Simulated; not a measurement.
Valence configurations of Cm2+ (all share [Rn]). Method: scalar-relativistic Kohn-Sham, PBE, spin-polarised, spherical densities, finite nucleus; open shells are filled with parallel spins first (spin-orbit coupling, left out, can overturn this in heavy ions); Fermi nuclear charge, rms radius 5.8153 fm; computed with a radial shooting solver on a logarithmic mesh with Libxc functionals. Order these by energy: 5f5.5 7p2.5; 5f7 7p1; 5f7.5 7p0.5; 5f6.5 7p1.5; 5f6 7p2; 5f5.5 7s0.5 7p2; 5f8; 5f5 7p3; 5f6 6d2; 5f7 6d1.

Answer. From the lowest, in eV above it: 5f8 0.000; 5f7 6d1 1.994; 5f7.5 7p0.5 2.833; 5f7 7p1 6.700; 5f6 6d2 10.259; 5f6.5 7p1.5 13.843; 5f6 7p2 22.327; 5f5.5 7s0.5 7p2 28.887; 5f5.5 7p2.5 32.219; 5f5 7p3 43.571. NIST lists [Rn] 5f8 as the ground configuration; this level of theory agrees among the configurations tried. The energies are those of spherical high-spin densities, not of single terms.

Time and hardware: 10 timed runs behind this took 0.35 to 0.52 s of wall time each (median 0.4 s), on one thread (processor not recorded).
